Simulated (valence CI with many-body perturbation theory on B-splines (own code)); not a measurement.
The numbers below are computed, except where a source is named.
Run record, Db LXV

The program does CI of the valence electrons with many-body perturbation theory for a frozen closed Dirac-Fock core.

Command, and the settings that its task file holds:

```sh
python run_cv.py task.json out
```

```
atom Db  Z=105  mass_number=268  rms_radius_fm=5.9599
core [Kr]
valence 4s5
avg = 1
basis = S
breit = 1
cap = 10000
capref = 1200
cscale = 1
de = 0.0
dress = 0
eps = 2e-08
extrap = 1
h = 0.27
hh = 1
l2 = 3
lcore = 6
maxit = 60
n2 = 5
natural = 1
nlev = 20
nno = [3, 3, 3, 3, 1]
nroot = 26
nsp = [3, 3, 2, 2, 0]
pt2 = 1
qed = 1
rpa = 1
s1 = 1
s2 = 1
s3 = 1
screen = 1
tol = 2e-05
whole = 1
```

Problem. What became of the run, and why?

Solution. It gave no result: a shell was given more electrons than it holds. The program said: "a valence shell holds more than 4l+2 electrons".
